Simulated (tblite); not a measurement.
C2H8F2Si2.
Numbering: `[CH3:1][C@@H:2]([F:3])[SiH2:4][SiH2:5][F:6]` (hydrogens: H7, H8, H9 on C1; H10 on C2; H11, H12 on Si4; H13, H14 on Si5)

Cartesian coordinates in Å at the GFN2-xTB level; atoms count from 1:
```xyz
14
C2H8F2Si2 angstrom
C     -2.2915   -0.2764    0.0105
C     -0.9332    0.1731   -0.4896
F     -0.8252    1.5578   -0.3117
Si     0.5588   -0.6389    0.4192
Si     2.4377    0.6208   -0.0339
F      3.6789   -0.2497    0.5301
H     -2.4007   -1.3437   -0.1588
H     -2.3839   -0.0785    1.0755
H     -3.0911    0.2493   -0.5089
H     -0.8741    0.0312   -1.5755
H      0.5687   -2.0350   -0.0499
H      0.1893   -0.6954    1.8424
H      2.7833    0.7959   -1.4430
H      2.5823    1.8890    0.6713
```

Method: GFN2-xTB as coded in tblite; computed harmonic values from a numerical Hessian at the method's own geometry, unscaled. This tight-binding method is rough: wavenumbers can miss measured ones by several per cent, in bad cases by 10 to 20. Modes of hydrogen on silicon can be 10 to 20 % off. One conformer, not necessarily the lowest.

Harmonic wavenumbers (cm⁻¹): 29.5, 37.8, 79.9, 155.7, 194.7, 239.4, 277.8, 358.9, 403.6, 459.7, 480.2, 576.6, 586.9, 657.0, 671.1, 732.2, 774.8, 795.9, 811.9, 899.0, 995.6, 1063.8, 1121.0, 1249.2, 1295.9, 1402.8, 1480.6, 1499.1, 2183.0, 2197.3, 2264.9, 2300.3, 2902.1, 3020.0, 3043.0, 3051.2.

A = 5185, B = 1014, C = 885.7 MHz; mass 126.013 u (most abundant isotopes); point group C1, symmetry number 1.

Q: Zero-point energy?

A: Half the sum of the wavenumbers: 20146 cm⁻¹ = 241.00 kJ/mol.

Q: Give the ideal-gas entropy at 400 K and 1 bar in the rigid-rotor, harmonic-oscillator model (classical rotation).

A: Translation 175.28, rotation 123.43, vibration 163.06: S = 461.8 J/(mol K).

Q: And Cp and H(400 K) − H(0)?

A: Cp = 177.52 J/(mol K), of which vibrations give 144.26 (their classical limit is 36 R = 299.3); H(400 K) − H(0) = 44.81 kJ/mol without the zero-point energy, 31.51 from vibrations.

Q: What must be added to the electronic energy to get the Gibbs energy at 400 K and 1 bar?

A: ZPE + [H(400 K) − H(0)] − T·S = 241.00 + 44.81 − 184.71 = 101.10 kJ/mol.

Q: Blend soft modes into free rotors: weight 1/[1 + (100 cm⁻¹/ν̃)⁴] for the oscillator and the rest for a rotor with moment μB/(μ + B), μ = h/(8π²ν), B = 10⁻⁴⁴ kg m². What vibrational entropy results?

A: 143.25 J/(mol K) in place of 163.06, which changes −T·S at 400 K by +7.92 kJ/mol.

Q: Which modes carry the vibrational entropy at 400 K?

A: 29.5 cm⁻¹: 26.97; 37.8 cm⁻¹: 24.91; 79.9 cm⁻¹: 18.71; 155.7 cm⁻¹: 13.24; 194.7 cm⁻¹: 11.44; 239.4 cm⁻¹: 9.81 J/(mol K); the other 30 give 57.97 together.

Q: How do the functions run with temperature in this model?

A: 
```tsv
T (K)	S (J/(mol K))	Cp (J/(mol K))	H − H(0) (kJ/mol)	G − H(0) (kJ/mol)	ln q(vib)
150	331.6	95.4	9.94	-39.80	3.91
250	389.1	132.6	21.37	-75.92	6.48
298.15	413.9	148.6	28.14	-95.26	7.68
600	542.0	218.3	84.68	-240.55	14.67
900	638.5	256.8	156.43	-418.21	20.72
```

q(vib) and H(0) count from the zero-point level.

Hindered rotation and anharmonicity are outside this model. Other conformers, if any are populated, would add a mixing term that is left out. The structure is chiral; the term R ln 2 for an equal mix with its mirror image is left out.

Hardware: one thread of an Arm Neoverse V2, shared host with 96 logical CPUs at a one-minute load of 70. Cost: 0.35 s of wall time. The figure is for the frequency step alone.
